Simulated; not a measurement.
Reactions of C₂H₅BO₃ (`C=COB(O)O`).

Computed with an electronic-structure code on PBE0-D4/def2-TZVP structures; ΔE is electronic, products minus reactants. CCSD(T)/CBS adds triple-zeta CCSD(T) − MP2 to the extrapolated MP2 energy (def2 sets, frozen cores). This one scheme is used for every species. Functionals use def2-TZVPP. def2 core potentials past Kr. For In, Se, Te outer-core shells are correlated without core-valence functions, which leaves a few kJ/mol of doubt a bond. Scalar relativity is left out up to krypton. Each species was taken in one conformer, which may not be the lowest.

```json
{"reaction": "`C=COB(O)O` + `[SiH3]N[SiH2]Cl` → `C=CN([SiH3])[SiH2]Cl` + `OB(O)O`", "CCSD/CBS(def2) (kJ/mol)": "-7", "r2SCAN-D4 (kJ/mol)": "-7"}
{"reaction": "`C=COB(O)O` + `C[Se][InH2]` → `C[Se]B(O)O` + `C=C[O][InH2]`", "CCSD/CBS(def2) (kJ/mol)": "132", "r2SCAN-D4 (kJ/mol)": "126"}
{"reaction": "`C=COB(O)O` + `O[B-]1(Cl)OC(C(F)(F)F)=CC(C(F)(F)F)=[O+]1` → `O[B-]1(O)OC(C(F)(F)F)=CC(C(F)(F)F)=[O+]1` + `C=COB(O)Cl`", "CCSD/CBS(def2) (kJ/mol)": "24", "r2SCAN-D4 (kJ/mol)": "21"}
{"reaction": "`C=COB(O)O` + `C=C[Te][SiH2]C` → `C[SiH2][Te]B(O)O` + `C=COC=C`", "CCSD/CBS(def2) (kJ/mol)": "108", "r2SCAN-D4 (kJ/mol)": "94"}
{"reaction": "`C=COB(O)O` + `CCF` → `OB(O)F` + `C=COCC`", "CCSD/CBS(def2) (kJ/mol)": "-34", "r2SCAN-D4 (kJ/mol)": "-36"}
{"reaction": "`C=COB(O)O` + `[NH2][InH2]` → `C=C[NH][InH2]` + `OB(O)O`", "CCSD/CBS(def2) (kJ/mol)": "-32", "r2SCAN-D4 (kJ/mol)": "-32"}
```

Problem. Give the CCSD(T)/CBS values in the same order. (An estimate is asked.)

Solution. The program gave: -11, 127, 23, 105, -35, -33 kJ/mol.

Largest T1 diagnostic: 0.017, for `C=C[O][InH2]`.

Wall-clock times of runs on species here (6 to 19 atoms): PBE0-D4/def2-TZVPP single point (18 runs), 1.1 to 14 s each on 2 to 11 threads, plus one NVIDIA H100 GPU for 5 of the runs; PBE0-D4/def2-TZVP vibrational analysis (11 runs), 30 s to 7.5 min each on 2 to 4 threads, plus one NVIDIA H100 GPU for 2 of the runs. They ran on various AMD EPYC, Arm Neoverse and Intel Xeon processors (where recorded). Some hosts and some GPUs were shared, so the times are rough. The program was a development build.
